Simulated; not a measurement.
A nudged elastic band was laid between two geometries of C3H6OSi (11 atoms, charge 0, multiplicity 1).

All numbers below come from an electronic-structure code, RKS B3LYP-D4/def2-SVP.

| Property | Result |
| --- | --- |
| movable images | 5 |
| climbing image | yes |
| spring | 5.0 eV/Å² |
| optimiser | quadratic models (default) |
| start path | through a guess of the saddle point |
| force threshold | 0.03 eV/Å |
| iteration limit | 60 |
| end points | relaxed |

First end point:

```xyz
11
Properties=species:S:1:pos:R:3
Si -1.865 0.594 -0.132
C -0.073 0.045 -0.036
C 0.715 -0.748 0.725
C 1.855 -0.356 -0.182
O 0.911 0.470 -0.932
H -1.957 2.076 0.004
H -2.458 0.192 -1.438
H -2.596 -0.066 0.986
H 0.588 -1.383 1.597
H 2.285 -1.143 -0.824
H 2.659 0.262 0.253
```

Last end point:

```xyz
11
Properties=species:S:1:pos:R:3
Si -1.748 0.513 -0.210
C -0.008 0.046 0.144
C 0.818 -0.703 0.953
C 1.970 -0.657 0.144
O 1.159 0.354 -0.783
H -1.971 1.991 -0.240
H -2.228 -0.010 -1.532
H -2.555 -0.092 0.889
H 0.634 -1.194 1.909
H 1.052 -0.082 -1.651
H 2.942 -0.220 0.398
```

Task: What changes between the two ends?

Result: Bonds broken: C4–H10. Bonds formed: O5–H10.

Task: Give the energies along the band, and the barrier.

Result: The run converged. The highest image is number 4 of 0 to 6, 3.03 eV above the first end and 0.29 eV above the last; the last end lies 2.74 eV above the first. Neighbouring images differ by up to 1.4 eV, so the band resolves the path poorly. A vibrational analysis at the climbing image gives one clearly imaginary mode, 1052i cm⁻¹: a first-order saddle point. The orbitals stay closed-shell, which can raise the energy where a bond breaks towards radicals; this wasn't checked here.

| image | path coordinate (Å) | energy (eV) | C4–H10 (Å) | O5–H10 (Å) |
| --- | --- | --- | --- | --- |
| 0 | 0.00 | 0.00 | 1.10 | 2.12 |
| 1 | 0.49 | 0.03 | 1.10 | 2.09 |
| 2 | 0.97 | 0.28 | 1.10 | 1.94 |
| 3 | 1.46 | 1.67 | 1.16 | 1.52 |
| 4 | 1.94 | 3.03 | 1.53 | 1.07 |
| 5 | 2.31 | 2.84 | 1.88 | 0.98 |
| 6 | 2.67 | 2.74 | 2.10 | 0.98 |

Task: What is the geometry of the highest image?

Result: 
```xyz
11
Properties=species:S:1:pos:R:3
Si -1.774 0.545 -0.190
C 0.014 0.126 0.094
C 0.777 -0.701 0.862
C 1.971 -0.638 0.067
O 1.062 0.504 -0.835
H -1.991 2.020 -0.246
H -2.277 -0.039 -1.471
H -2.534 -0.031 0.957
H 0.540 -1.319 1.729
H 1.382 -0.389 -1.324
H 2.897 -0.136 0.376
```

The band took 11 iterations and about 2.9 core-minutes.

The run took 90 s on 2 threads of AMD EPYC 9R14 (Zen 4) (shared host), peak memory 0.25 GiB.
